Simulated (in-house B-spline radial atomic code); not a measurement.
In⁸⁺. Computed with a B-spline radial atomic code. Model: all-electron spherical atom, spin shells full or empty, radial basis limit, no spin-orbit coupling: exact exchange with a local potential (Slater, KLI or optimised effective potential, whose far tail is KLI's), no correlation.

Exchange potential has not reached -1/r at the last radius.

The run also made RPA and GW results, which its time includes.

The Slater potential averages the orbital exchange potentials with the orbital densities as weights, KLI adds orbital constants, and the optimised effective potential minimises the exact-exchange energy among local potentials. So their energies lie above Hartree-Fock in the order OEP, KLI, Slater. All fall off as −1/r, unlike LDA and GGA exchange.

Command:
```bash
python run_gw.py task.json out
```
Settings (nuclear radius in fm, other lengths in bohr, energies in hartree):
```
Z                      49
electrons              41
configuration          [Kr] 4d5
hamiltonian            x2c
method                 oep
lmax                   9
rms_radius             4.6156
spin_polarised         True
box_radius             7.7
intervals              96
```

Run time, properties included: 16 s on 1 thread of Arm Neoverse N1, with other jobs on the host.

Given: hamiltonian one-electron scalar X2C; mean-field start exchange-only OEP.

Computed: energy above Hartree-Fock 14.148 millihartree.

| radius (bohr) | r times exchange potential up (hartree bohr) | r times exchange potential down (hartree bohr) |
| --- | --- | --- |
| 0.00102 | -0.046258 | -0.046371 |
| 0.00126 | -0.057041 | -0.05718 |
| 0.00156 | -0.070426 | -0.070599 |
| 0.00193 | -0.086787 | -0.087 |
| 0.00238 | -0.10642 | -0.10668 |
| 0.00295 | -0.13082 | -0.13115 |
| 0.00364 | -0.15959 | -0.15999 |
| 0.0045 | -0.19416 | -0.19465 |
| 0.00556 | -0.23465 | -0.23526 |
| 0.00688 | -0.28161 | -0.28237 |
| 0.0085 | -0.33383 | -0.33477 |
| 0.0105 | -0.39001 | -0.39116 |
| 0.013 | -0.44763 | -0.44904 |
| 0.0161 | -0.50064 | -0.50235 |
| 0.0199 | -0.54002 | -0.54209 |
| 0.0245 | -0.55462 | -0.55709 |
| 0.0303 | -0.53572 | -0.5386 |
| 0.0375 | -0.50139 | -0.50469 |
| 0.0464 | -0.52901 | -0.5329 |
| 0.0573 | -0.65866 | -0.66323 |
| 0.0708 | -0.81554 | -0.82041 |
| 0.0876 | -0.9335 | -0.93794 |
| 0.108 | ? | ? |
| 0.134 | -0.93054 | -0.92089 |
| 0.165 | -0.87691 | -0.8435 |
| 0.204 | -1.0554 | -1.0278 |
| 0.253 | -1.3056 | -1.2971 |
| 0.312 | -1.4297 | -1.431 |
| 0.386 | -1.3662 | -1.3975 |
| 0.477 | -1.0363 | -1.1501 |
| 0.59 | -1.0949 | -1.0242 |
| 0.729 | -1.5159 | -1.3062 |
| 0.902 | -1.6954 | -1.4241 |
| 1.11 | -1.6804 | -1.4083 |
| 1.38 | -1.5187 | -1.3228 |
| 1.7 | ? | ? |
| 2.11 | -1.1877 | -1.1485 |

What belongs in the row 0.108?

r times exchange potential up (hartree bohr): -0.98049; r times exchange potential down (hartree bohr): -0.98244.

What belongs in the row 1.7?

r times exchange potential up (hartree bohr): -1.3313; r times exchange potential down (hartree bohr): -1.2284.

```
occupied  level (hartree)  Hartree-Fock level (hartree)
   1s up          -1023.9                       -1037.2
 1s down                ?                             ?
   2s up          -158.31                       -163.22
 2s down          -158.27                       -163.11
   2p up           -142.7                       -146.87
 2p down          -142.69                       -146.76
   3s up          -34.696                       -36.638
 3s down          -34.734                       -36.586
   3p up          -29.569                       -31.144
 3p down          -29.599                       -31.081
   3d up          -21.617                       -22.628
 3d down          -21.607                       -22.486
   4s up          -9.8064                       -10.378
 4s down          -9.5893                       -9.8911
   4p up          -8.2142                       -8.5902
 4p down                ?                             ?
   4d up          -5.8164                       -5.8169
```

What belongs in the row 1s down?

level (hartree): -1024; Hartree-Fock level (hartree): -1037.2.

What belongs in the row 4p down?

level (hartree): -7.9952; Hartree-Fock level (hartree): -7.9953.

```tsv
empty	level (hartree)
4d down	-5.6066
5s up	?
5s down	-4.084
5p up	-3.6279
5p down	?
4f up	-3.3896
4f down	-3.2353
5d up	-2.834
5d down	-2.7903
```

What belongs in the row 5s up?

level (hartree): -4.1581.

What belongs in the row 5p down?

level (hartree): -3.5671.

The highest level, 4d up, differs from Hartree-Fock by +0.015 eV and the deepest, 1s down, by +362 eV: a local potential can match the highest level but can't give each shell its own exchange.
